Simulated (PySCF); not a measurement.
Constitutional and geometric isomers with formula CH3B2N. Gas-phase values, no solvent. One relaxed conformer stands for each flexible species; it need not be the lowest. Strings in code marks are SMILES.

Level of theory: PySCF with PBE0-D3(BJ)/def2-TZVP. All candidates: neutral, multiplicity 1. Excitations are Tamm–Dancoff values on a coarser integration grid. The basis has no diffuse functions, so Rydberg states are missing or too high.

```yaml
S1 excitation (TDA): 2.79 eV
HOMO–LUMO gap: 4.34 eV
LUMO: -1.53 eV
```

### Question
Say which member has these values.
A) `B=NB=C`
B) `BBC#N`
C) `B=C=BN`
D) `[H]/B=C/N=B`

### Answer
A, `B=NB=C`. The others give `B=C=BN`: 3.49 eV, 5.30 eV, -1.15 eV; `BBC#N`: 4.24 eV, 6.02 eV, -3.02 eV; `[H]/B=C/N=B`: 2.40 eV, 4.24 eV, -1.72 eV
